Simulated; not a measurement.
Reactions of `C=CS[SiH2]N`.

Isolated molecules relaxed with PBE0-D4/def2-TZVP; ΔE leaves out vibrations. CBS: MP2 limit from def2 TZ/QZ plus the TZ coupled-cluster correction, frozen cores. This one scheme is used for every species. Functionals use def2-TZVPP. def2 core potentials past Kr. For Ge, In outer-core shells are correlated without core-valence functions, which leaves a few kJ/mol of doubt a bond. Scalar relativity is left out up to krypton. One conformer a species, not always the lowest.

```csv
reaction,ωB97X-V (eV),ωB97M-V (eV),CCSD/CBS(def2) (eV),CCSD(T)/CBS(def2) (eV)
`C=CS[SiH2]N` + ethanol → `CCO[SiH2]N` + `C=CS`,-0.46,-0.46,-0.47,-0.44
`C=CS[SiH2]N` + `CC(F)S` → `C=CC(C)(F)S` + `N[SiH2]S`,-0.20,-0.20,-0.22,-0.20
`C=CS[SiH2]N` + `B[CH2][GeH3]` → `N[SiH2][CH2][GeH3]` + `BSC=C`,-0.25,-0.24,-0.23,-0.25
`C=CS[SiH2]N` + `CC(O)F` → `C=COC(C)F` + `N[SiH2]S`,0.13,0.15,0.19,0.21
`C=CS[SiH2]N` + `O=CO` → `N[SiH2]OC=O` + `C=CS`,-0.34,-0.33,-0.36,-0.33
`C=CS[SiH2]N` + `CCC=O` → `CC[SiH2]N` + `C=CSC=O`,0.51,0.50,0.57,0.52
`C=CS[SiH2]N` + `C[SiH2][GeH2][SH]` → `N[SiH2][GeH2][SH]` + `C=CS[SiH2]C`,0.17,0.18,0.16,0.17
`C=CS[SiH2]N` + `C=CCB(F)F` → `N[SiH2]B(F)F` + `C=CCSC=C`,1.43,1.50,1.49,1.46
`C=CS[SiH2]N` + `[CH3][In]([CH3])[NH2]` → `C=CS[SiH2]C` + `[CH3][In]([NH2])[NH2]`,0.28,0.32,0.28,0.27
`C=CS[SiH2]N` + `BO` → `BO[SiH2]N` + `C=CS`,-0.38,-0.38,-0.41,-0.37
```

Largest T1 diagnostic: 0.016, for `C=CSC=O`.

Wall times of runs on species here (5 to 14 atoms): PBE0-D4/def2-TZVPP single point (27 runs), 0.65 to 10 s each on 2 to 4 threads, plus one NVIDIA H100 GPU for 2 of the runs; PBE0-D4/def2-TZVP vibrational analysis (20 runs), 13 s to 4.3 min each on 2 to 4 threads. They ran on various AMD EPYC, Arm Neoverse and Intel Xeon processors (where recorded). Some hosts and some GPUs were shared with other jobs. The program was a development build.
